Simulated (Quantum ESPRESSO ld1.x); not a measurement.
Q: The aim is the lawrencium ion Lr+ in [Rn] 5f14 7s2. What will ld1.x (Quantum ESPRESSO 7.5) do with this input?

```
 &input
    zed=103.0,
    iswitch=1,
    rel=1,
    lsd=1,
    dft='PW',
    config='[Rn] 5f14 7s2 7d-1',
    verbosity='high',
    prefix='ld1',
    max_out_wfc=37,
    file_charge='ld1.rho',
 /
```

A: Harmless. A negative occupation marks a state as unused; the result equals that of the sound run.

Output (excerpt):

```
     Program LD1 v.7.5 starts

     --------------------------- All-electron run ----------------------------

     scalar relativistic calculation

     atomic number is103.00
     dft =PW   lsd =1 sic =0 latt =0  beta=0.20 tr2=1.0E-14
     Exchange-correlation= PW
                           (   1   4   0   0   0   0   0)
     mesh =2155 r(mesh) =  99.21319 a.u. xmin = -8.00 dx = 0.00800
     1 Ry =  13.60569312 eV, c = 137.03599908

     n l     nl                  e(Ry)          e(Ha)          e(eV)
     1 0     1S 1( 1.00)  -11336.905384549   -5668.452692274-154246.4556266
     2 0     2S 1( 1.00)   -2218.701875857   -1109.350937928 -30186.9768543
     2 1     2P 1( 3.00)   -1751.476052673    -875.738026337 -23830.0456849
     3 0     3S 1( 1.00)    -579.872616914    -289.936308457  -7889.5688762
     3 1     3P 1( 3.00)    -453.611070531    -226.805535265  -6171.6930228
     4 0     4S 1( 1.00)    -157.405373033     -78.702686517  -2141.6092014
     4 1     4P 1( 3.00)    -116.451485033     -58.225742517  -1584.4031691
     3 2     3D 1( 5.00)    -364.182312330    -182.091156165  -4954.9527824
     5 0     5S 1( 1.00)     -37.339172460     -18.669586230   -508.0253220
     5 1     5P 1( 3.00)     -24.054217666     -12.027108833   -327.2743039
     4 2     4D 1( 5.00)     -82.391746143     -41.195873072  -1120.9968139
     6 0     6S 1( 1.00)      -5.839347799      -2.919673899    -79.4483742
     5 2     5D 1( 5.00)     -12.203043415      -6.101521708   -166.0308639
     4 3     4F 1( 7.00)     -48.591992462     -24.295996231   -661.1277377
     6 1     6P 1( 3.00)      -2.797164816      -1.398582408    -38.0573661
     5 3     5F 1( 7.00)      -1.464111910      -0.732055955    -19.9202573
     7 0     7S 1( 1.00)      -0.865375671      -0.432687836    -11.7740358
     1 0     1S 2( 1.00)  -11336.905384549   -5668.452692274-154246.4556266
     2 0     2S 2( 1.00)   -2218.701875857   -1109.350937928 -30186.9768543
     2 1     2P 2( 3.00)   -1751.476052673    -875.738026337 -23830.0456849
     3 0     3S 2( 1.00)    -579.872616914    -289.936308457  -7889.5688762
     3 1     3P 2( 3.00)    -453.611070531    -226.805535265  -6171.6930228
     4 0     4S 2( 1.00)    -157.405373033     -78.702686517  -2141.6092014
     4 1     4P 2( 3.00)    -116.451485033     -58.225742517  -1584.4031691
     3 2     3D 2( 5.00)    -364.182312330    -182.091156165  -4954.9527824
     5 0     5S 2( 1.00)     -37.339172460     -18.669586230   -508.0253220
     5 1     5P 2( 3.00)     -24.054217666     -12.027108833   -327.2743039
     4 2     4D 2( 5.00)     -82.391746143     -41.195873072  -1120.9968139
     6 0     6S 2( 1.00)      -5.839347799      -2.919673899    -79.4483742
     5 2     5D 2( 5.00)     -12.203043415      -6.101521708   -166.0308639
     4 3     4F 2( 7.00)     -48.591992462     -24.295996231   -661.1277377
     6 1     6P 2( 3.00)      -2.797164816      -1.398582408    -38.0573661
     5 3     5F 2( 7.00)      -1.464111910      -0.732055955    -19.9202573
     7 0     7S 2( 1.00)      -0.865375671      -0.432687836    -11.7740358

     final scf error:  3.0E-15 reached in  31 iterations

     Etot =  -75062.006448 Ry,  -37531.003224 Ha,-1021270.624932 eV
     Total magnetization:    0.00 Bohr mag.

     Ekin =   94017.045414 Ry,   47008.522707 Ha, 1279167.068231 eV
     Encl = -195329.728085 Ry,  -97664.864042 Ha,-2657596.338118 eV
     Eh   =   27380.200169 Ry,   13690.100085 Ha,  372526.601150 eV
     Exc  =   -1129.523947 Ry,    -564.761973 Ha,  -15367.956196 eV
```

Run on one thread of a shared host, so times are rough (Intel(R) Xeon(R) Processor @ 2.60GHz): 0.82 s of CPU time, 1.9 s wall, 31 iterations on 2155 mesh points, peak memory 30 MiB.
